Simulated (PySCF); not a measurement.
AcSi: from constants to spectrum

r²SCAN constants of AcSi, quartet, about 0.1 electrons in the 5f shell (Mulliken) (Ac ANO-RCC-VDZP, Si ANO-RCC-VDZP; spin-free X2C with a Gaussian nucleus (PySCF 2.14); masses 227.0277 and 27.9769 u):

```
ωe              : 261.2 cm⁻¹
ωexe            : 0.865 cm⁻¹
Be              : 0.079109 cm⁻¹
αe              : 0.000332 cm⁻¹
D (centrifugal) : 2.9e-08 cm⁻¹
```

Give the vibrational terms G(v) and spacings up to v = 6.

G(v) = ωe(v+½) − ωexe(v+½)².

```
v  G(v) (cm⁻¹)  G(v) − G(v−1)  Bv (cm⁻¹)
0        130.4                   0.07894
1        389.9          259.5    0.07861
2        647.6          257.7    0.07828
3        903.6          256.0    0.07795
4       1157.9          254.3    0.07762
5       1410.4          252.5    0.07728
6       1661.3          250.8    0.07695
```

Spin–orbit coupling is left out, which matters for elements this heavy, above all for dissociation energies. The state is the lowest single determinant that the PBE0 search found; with open d or f shells the true ground state can be another one.
